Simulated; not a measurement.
A nudged elastic band was laid between two geometries of GaH3O (5 atoms, charge 0, multiplicity 1).

Computed with RKS B3LYP-D4/def2-SVP.

```yaml
movable_images: 7
climbing_image: yes
spring: 5.0 eV/Å²
optimiser: quadratic models (default)
start_path: through a guess of the saddle point
force_threshold: 0.03 eV/Å
iteration_limit: 60
end_points: relaxed
```

Initial state:

```xyz
5
Properties=species:S:1:pos:R:3
Ga 0.385 -0.082 0.199
H 0.205 -0.244 1.750
H 1.680 0.239 -0.611
O -1.060 -0.281 -0.845
H -1.882 -0.480 -0.378
```

Final state:

```xyz
5
Properties=species:S:1:pos:R:3
Ga -1.116 -0.193 -2.251
H 1.048 -0.010 1.004
H 1.597 0.052 1.531
O -0.814 -0.254 -0.462
H -1.387 -0.442 0.293
```

**Question.** What changes between the two ends?

**Answer.** Bonds broken: Ga1–H2, Ga1–H3. Bonds formed: H2–H3. GaH3O becomes GaHO + H2.

**Question.** Give the energies along the band, and the barrier.

**Answer.** The run converged. The highest image is number 2 of 0 to 8, 3.01 eV above the first end and 2.96 eV above the last; the last end lies 0.05 eV above the first. Neighbouring images differ by up to 2.2 eV, so the band resolves the path poorly. A vibrational analysis at the climbing image gives one clearly imaginary mode, 1424i cm⁻¹: a first-order saddle point. The orbitals stay closed-shell, which can raise the energy where a bond breaks towards radicals; this wasn't checked here.

```csv
image,path coordinate (Å),energy (eV),Ga1–H2 (Å),Ga1–H3 (Å),H2–H3 (Å)
0,0.00,0.00,1.57,1.56,2.83
1,0.76,0.81,1.58,1.52,2.24
2,1.52,3.01,1.93,1.53,1.50
3,2.08,1.08,2.19,1.85,0.89
4,2.64,0.21,2.80,2.54,0.76
5,3.20,0.13,3.12,3.26,0.76
6,3.76,0.09,3.22,3.73,0.76
7,4.32,0.06,3.58,4.25,0.76
8,4.87,0.05,3.91,4.66,0.76
```

**Question.** What is the geometry of the highest image?

**Answer.** 
```xyz
5
Properties=species:S:1:pos:R:3
Ga 0.315 0.290 -0.507
H 0.588 -0.539 1.215
H 1.549 0.267 0.401
O -1.371 -0.167 -0.853
H -1.753 -0.697 -0.141
```

The band took 26 iterations and roughly 2.4 core-minutes.

Time of the run: 2.4 min on 1 thread of Intel(R) Xeon(R) 6975P-C (Granite Rapids) (shared host), peak memory 0.14 GiB.
